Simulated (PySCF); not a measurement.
C2H5FGaN, singlet, at a GFN2-xTB geometry (such geometries of metal compounds can be far from the true shape). Base run: B3LYP/6-31G, polarisability (PySCF).

Here is a job for PySCF.
```python
from pyscf import gto, scf, dft
from pyscf.prop import polarizability

mol = gto.M(
    atom='''
Ga   -0.799564    0.072482   -0.901725
H    -0.740436   -1.184005   -1.775822
H    -2.061017    0.816238   -0.452771
F     0.600597    1.116111   -1.083515
C     1.904206   -0.436760    2.537731
C     0.804310   -0.562747    1.646067
N    -0.090136   -0.675369    0.935555
H     1.565049   -0.022181    3.486981
H     2.637427    0.235173    2.089647
H     2.359955   -1.412544    2.705397
''',
    basis='6-31g',
    charge=0,
    spin=0,
    verbose=4,
)

mf = dft.RKS(mol)
mf.xc = 'b3lyp'
mf.kernel()
alpha = mf.Polarizability().polarizability()[2, 2]
print('alpha_zz =', alpha)
```

Variants of this job, named by their change:

```
change                                        alpha_zz (bohr³)  basis functions  core-seconds (rough)
--------------------------------------------  ----------------  ---------------  --------------------
base                                                     49.92               73                    20
functional = camb3lyp                                    47.94               73                    50
basis = cc-pVDZ                                          55.88              108                    20
functional = lda,vwn                                     55.14               73                     7
finite field (a.u.) = 2e-4; conv_tol = 1e-6              51.20               73                    10
finite field (a.u.) = 0.001; conv_tol = 1e-6             49.91               73                     7
finite field (a.u.) = 0.05; conv_tol = 1e-11             54.81               73                    20
basis = 6-31G*                                           54.33               98                    10
basis = STO-3G                                           57.07               43                    10
functional = pbe0                                        49.39               73                    10
functional = pbe                                         53.94               73                    10
finite field (a.u.) = 0.02; conv_tol = 1e-11             50.42               73                    20
```

Finite-field rows take the second difference of the energy in a field along z; a small field with loose convergence shows SCF noise divided by the square of the field, and a large one adds hyperpolarisability.
